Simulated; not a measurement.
Results of the Gaussian-basis code of the program.

A structure relaxed at PBE0-D4/def2-TZVP, charge 0, multiplicity 1:

```xyz
14

C     1.917    1.337    0.046
N     0.493    1.095   -0.121
Sn   -0.167   -0.465   -1.181
F     1.185   -1.770   -0.776
O    -1.843   -1.044   -0.386
C    -1.976   -1.172    1.014
H     2.388    1.861   -0.796
H     2.091    1.930    0.950
H     2.436    0.387    0.180
H    -0.033    1.947   -0.250
H    -0.406   -0.471   -2.861
H    -1.563   -2.124    1.367
H    -3.042   -1.150    1.256
H    -1.482   -0.360    1.560
```

Task: Give its formula and SMILES.

Result: C2H8FNOSn, `C[NH][SnH]([F])[O]C`.

Task: Point group (tolerance 0.08 Å, 0.16 Å for H)?

Result: C1.

Task: Summarise the bond lengths by kind.

Result: 1 × C–N 1.454 Å; 6 × C–H 1.091 to 1.098 Å; 1 × N–Sn 1.998 Å; 1 × H–N 1.010 Å; 1 × F–Sn 1.922 Å; 1 × O–Sn 1.943 Å; 1 × H–Sn 1.697 Å; 1 × C–O 1.412 Å.

Wall time of a run on this molecule (14 atoms): PBE0-D4/def2-TZVP relaxation, 37 s. It ran on one NVIDIA H100 GPU, with 2 threads of AMD EPYC 7R13. The host and GPU were shared with other jobs. The program was a development build.
